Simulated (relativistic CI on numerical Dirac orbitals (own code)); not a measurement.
# Fr LXIV: sensitivity of the levels to the model

Base calculation: Dirac-Coulomb-Breit CI, KLI orbitals optimised for each configuration, QED by a radiative potential, unscaled Slater integrals.

Configurations in the expansion (outside the closed core [Ne]): 3s2 3p6 3d6, 3s2 3p5 3d7, 3s2 3p4 3d8, 3s 3p6 3d7, 3p6 3d8, 3s 3p5 3d8, 3s2 3p6 3d5 4s, 3s2 3p6 3d5 4p, 3s2 3p4 3d7 4s, 3s2 3p6 3d5 4d, 3s2 3p4 3d7 4p, 3s2 3p5 3d6 4s, 3s2 3p6 3d5 4f, 3s2 3p4 3d7 4d, 3s 3p5 3d7 4s, 3s2 3p5 3d6 4p, 3s2 3p6 3d4 4s2, 3s2 3p5 3d6 4d, 3s 3p6 3d6 4s, 3p6 3d7 4s, 3s2 3p6 3d5 5s, 3p6 3d7 4p, 3p6 3d7 4d, 3s 3p6 3d5 4s2. Levels of other configurations are missing.

Variants: (1) P86 correlation estimate; (2) configuration mixing switched off. Shifts of the energy above 3s2 3p6 3d6 3F_4, in eV, for the lowest level and the first level of each name with at least 55 % of one term (blank where a level changes its place among those of its configuration and J or its character, or is not in the variant):

| Level | Base | Δ(1) | Δ(2) |
| --- | --- | --- | --- |
| 3s2 3p6 3d6 3F_4 | 0.000 | 0.000 | 0.000 |
| 3s2 3p6 3d6 3P_0 | 34.906 | +0.001 | +1.957 |
| 3s2 3p6 3d6 5D_3 | 143.292 | 0.000 | -0.465 |
| 3s2 3p6 3d6 3H_6 | 152.971 | -0.001 | -1.355 |
| 3s2 3p6 3d6 3G_5 | 153.352 | -0.001 | -0.962 |
| 3s2 3p6 3d6 3P_1 | 184.146 | 0.000 | +0.820 |
| 3s2 3p6 3d6 3F_3 | 185.092 | 0.000 | +0.589 |
| 3s2 3p6 3d6 5D_2 | 292.584 | 0.000 | -0.380 |
| 3s2 3p6 3d6 5D_0 | 295.839 | 0.000 | -0.206 |
| 3s2 3p6 3d6 3H_5 | 304.348 | -0.001 | -1.177 |
| 3s2 3p6 3d6 1I_6 | 307.800 | -0.001 | -1.540 |
| 3s2 3p6 3d6 1S_0 | 385.638 | +0.001 | +2.302 |
| 3s2 3p5 3d7 5G°_6 | 545.455 | +0.386 | -1.625 |
| 3s2 3p5 3d7 3P°_0 | 559.459 | +0.387 | -0.315 |

At this charge energies of transitions that change n are usually good to better than 1 %, and those within a shell (Δn = 0) to a few per cent.

Ionisation energy from the two ground configurations alone: base 7013.08 eV; P86 correlation estimate 7015.25 eV. The NIST ASD value (theoretical) is 7013 eV.

LS names give the leading component of a level, which can be under half, so a name can repeat, a term be missing and a line seem to break the LS rules.

Cost: 3 timed runs behind this took 10 to 11 s of wall time each, on one thread (processor not recorded).
